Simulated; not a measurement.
PBE exchange is replaced step by step with exact exchange (0 % is PBE, 25 % PBE0; no dispersion term), basis def2-SVP. System: (NMe2)2Ti(OSiH2)2O (C₄H₁₆N₂O₃Si₂Ti). Total charge 0; singlet. Geometry: PBE-D4/def2-SVP.

Geometry of the singlet:

Cartesian coordinates in Å:
```
Ti -0.054 0.048 0.134
N 0.624 0.266 -1.628
C 1.083 -0.735 -2.564
C 0.696 1.622 -2.136
N -0.020 -1.804 0.515
C -1.149 -2.672 0.247
C 1.105 -2.443 1.167
O 0.927 1.062 1.320
Si 0.523 2.367 2.293
O -1.115 2.696 2.115
Si -2.343 2.071 1.153
O -1.737 0.791 0.256
H 0.484 -0.728 -3.509
H 1.007 -1.746 -2.119
H 2.149 -0.570 -2.861
H 0.071 1.759 -3.053
H 0.332 2.351 -1.380
H 1.742 1.915 -2.398
H -1.981 -2.099 -0.214
H -1.543 -3.143 1.180
H -0.877 -3.500 -0.451
H 0.816 -2.901 2.145
H 1.540 -3.258 0.538
H 1.910 -1.706 1.370
H 1.302 3.579 1.872
H 0.790 2.031 3.731
H -2.828 3.155 0.235
H -3.451 1.590 2.043
```

```csv
exact exchange (%),HOMO (eV),LUMO (eV),gap (eV)
0,-5.00,-2.03,2.97
5,-5.26,-1.86,3.40
10,-5.52,-1.69,3.83
15,-5.78,-1.52,4.26
25,-6.31,-1.16,5.14
35,-6.84,-0.79,6.05
50,-7.65,-0.21,7.44
```

Time and hardware: 7 timed runs behind this (inputs of 28 atoms) took 1.9 to 3.9 s of wall time each (median 2.4 s), on one NVIDIA H100 GPU, with 2 threads of AMD EPYC 7R13. For example: PBE-D4/def2-SVP single point, 1.9 s. The hosts and some GPUs were shared with other jobs. The program was a development build.
